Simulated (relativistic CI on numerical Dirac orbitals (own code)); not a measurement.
**Level scheme of Re III**

Method of calculation: Dirac-Coulomb-Breit CI, orbitals from a KLI potential per configuration, a model potential for QED, valence Slater integrals scaled by 0.85, configuration energies shifted to the measured levels that pair with them (semi-empirical) (own radial code, finite nucleus).

CI space (outside the closed core [Xe] 4f14): 5d⁵, 5d⁴6s, 5d⁴6p, 5d³6s², 5d⁴5f, 5d³6s6p, 5d⁴6d, 5d⁴7s, 5d⁴7p, 5d³5f², 5d⁴7d, 5d³6s7s, 5d³6p², 5d⁴6f, 5d⁴5g, 5d⁴7f, 5d⁴6g, 5d³5f6s, 5d³6p7s. Levels of other configurations are missing.

```csv
No.,Configuration,Term,J,E (cm⁻¹),%,Next component (%),Landé g
41,5d⁴6s,⁴F,3/2,39138.7,34,33 ⁴P,1.004
42,5d⁴6s,⁴H,13/2,39217.8,89,11 ²I,1.214
43,5d⁴6s,⁴F,7/2,39299.3,28,21 ⁴D,1.146
44,5d⁴6s,⁴D,5/2,39869.1,34,30 5d⁵ ²F,1.120
45,5d⁴6s,⁴D,3/2,40415.8,51,19 ⁴P,1.190
46,5d⁴6s,⁴G,5/2,40636.2,46,16 5d⁵ ²D,0.893
47,5d⁴6s,⁴F,9/2,41144.8,41,22 ⁴H,1.217
48,5d⁴6s,⁴D,5/2,41180.0,30,22 5d⁵ ²F,1.163
49,5d⁴6s,⁴D,7/2,41897.8,40,28 ⁴G,1.204
50,5d⁴6s,²G,9/2,42010.8,34,32 ⁴G,1.144
51,5d⁵,²D,3/2,42324.9,69,15 5d⁴6s ⁴F,0.753
52,5d⁴6s,⁴P,5/2,43003.1,30,28 ⁴F,1.221
53,5d⁵,²D,5/2,43637.5,31,26 5d⁴6s ⁴P,1.294
54,5d⁴6s,⁴F,7/2,43993.0,31,23 ⁴D,1.170
55,5d⁴6s,⁴G,11/2,45405.7,60,12 ²I,1.189
56,5d⁴6s,⁴D,1/2,46028.3,43,42 ²P,0.421
57,5d⁵,²G,7/2,46167.1,27,24 5d⁴6s ²G,0.944
58,5d⁴6s,²H,9/2,47052.9,64,13 ²G,0.986
59,5d⁴6s,⁴G,9/2,47296.9,26,21 ⁴F,1.149
60,5d⁴6s,⁴D,7/2,47615.1,67,9 ²F,1.367
61,5d⁴6s,⁴D,3/2,47894.3,68,10 ²P,1.175
62,5d⁴6s,²I,11/2,47980.7,47,25 ²H,1.049
63,5d⁴6s,⁴D,5/2,48507.2,43,18 ⁴P,1.343
64,5d⁴6s,⁴D,1/2,49926.5,71,20 ²P,0.260
65,5d⁴6s,²P,3/2,50128.5,34,23 ²D,1.077
66,5d⁴6s,²I,13/2,50291.1,88,11 ⁴H,1.094
67,5d⁴6s,²F,5/2,51778.1,45,14 ²D,1.023
68,5d⁴6s,²G,7/2,52598.1,39,28 ²F,1.024
69,5d⁴6s,²H,11/2,53335.7,57,37 ²I,1.031
70,5d⁴6s,²G,7/2,53619.0,36,31 5d⁵ ²G,0.992
```

Energies count from the lowest computed level.

The mean weight of the leading LS term, summed over parents, in these 30 levels is 47 %, and that of the leading jj configuration (from the same eigenvectors) 48 %.

Configurations whose levels could be paired with our table of measured levels were shifted onto them, all but the ground configuration, by the median error of their levels; single terms can still be off by 1,000 to 2,000 cm⁻¹ or more, and rates follow the energies as ν³ (E1, M1) or ν⁵ (E2). The others borrow a shift and can be off by several thousand cm⁻¹ or more. The fine structure of a lone outer electron comes out too small, for d and f at times inverted, and misplaced configurations move strength between like terms. 19 of the 69 excited levels that our extract of the measured tables holds in this range could be paired (the sources list more); they are missed by 499 cm⁻¹ on average and 1039 at most, after the shifts were fitted to these levels, and levels without a partner can miss by more. Some levels of the ground configuration have no partner and can miss by 10 % or more.

LS names give the leading component of a level, which can be under half, so a name can repeat, a term be missing and a line seem to break the LS rules.

Time and hardware: the run behind this needed 19 s on one thread of Intel Xeon Platinum 8259CL (Skylake/Cascade Lake). The host was shared with other jobs.
